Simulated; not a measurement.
The cluster C₈S⁺, 9 atoms. Hardware: 4 threads of Arm Neoverse V2 on a shared host.

Correlated methods freeze 13 core orbitals.

Task: How many basis functions does each of these runs have, and roughly what does it cost? PBE0-D4/def2-SVP, charge 1 doublet, energy, from earlier orbitals; r2SCAN-D4/def2-TZVP, charge 1 doublet, energy, from earlier orbitals; PBE0-D4/def2-SVP, charge 1 doublet, relaxation, 16 steps; PBE0-D4/def2-TZVP, charge 1 doublet, energy, from earlier orbitals; PBE-D4/def2-TZVP, charge 1 doublet, energy and forces, from earlier orbitals; CCSD(T)/def2-SVP, charge 1 doublet, energy, from earlier orbitals; PBE-D4/def2-SVP, charge 1 doublet, energy, from earlier orbitals; HSE06-D4/def2-TZVP, charge 1 doublet, energy, from earlier orbitals; LDA (SPW92)/def2-TZVP, charge 1 doublet, energy, from earlier orbitals; HF/def2-TZVP, charge 1 doublet, energy, from earlier orbitals; MP2/def2-TZVP, charge 1 doublet, energy, from earlier orbitals; PBE-D4/def2-SVP, charge 1 doublet, energy with a search over starts.

Result: Other jobs shared the machine, so times can vary by a factor of up to 3. A dash marks memory too small to be measured apart from the calling script's.

```
                                                                         run  functions  fitting or Cholesky vectors  wall time  peak host memory (GiB)
            PBE-D4/def2-SVP, charge 1 doublet, energy, from earlier orbitals        130                         1469        2 s                       –
      LDA (SPW92)/def2-TZVP, charge 1 doublet, energy, from earlier orbitals        285                         1701      2.7 s                       –
           PBE0-D4/def2-SVP, charge 1 doublet, energy, from earlier orbitals        130                         1325        3 s                       –
PBE-D4/def2-TZVP, charge 1 doublet, energy and forces, from earlier orbitals        285                         1701        6 s                    0.55
         PBE-D4/def2-SVP, charge 1 doublet, energy with a search over starts        130                         1469      7.5 s                       –
              MP2/def2-TZVP, charge 1 doublet, energy, from earlier orbitals        285                         1802       11 s                     1.1
        r2SCAN-D4/def2-TZVP, charge 1 doublet, energy, from earlier orbitals        285                         1701       11 s                    0.59
          PBE0-D4/def2-TZVP, charge 1 doublet, energy, from earlier orbitals        285                         1711       11 s                     1.2
         HSE06-D4/def2-TZVP, charge 1 doublet, energy, from earlier orbitals        285                         1711       11 s                     1.3
               HF/def2-TZVP, charge 1 doublet, energy, from earlier orbitals        285                         2186       16 s                     1.8
                    PBE0-D4/def2-SVP, charge 1 doublet, relaxation, 16 steps        130                         1504       39 s                       –
           CCSD(T)/def2-SVP, charge 1 doublet, energy, from earlier orbitals        130                         1325       63 s                       2
```
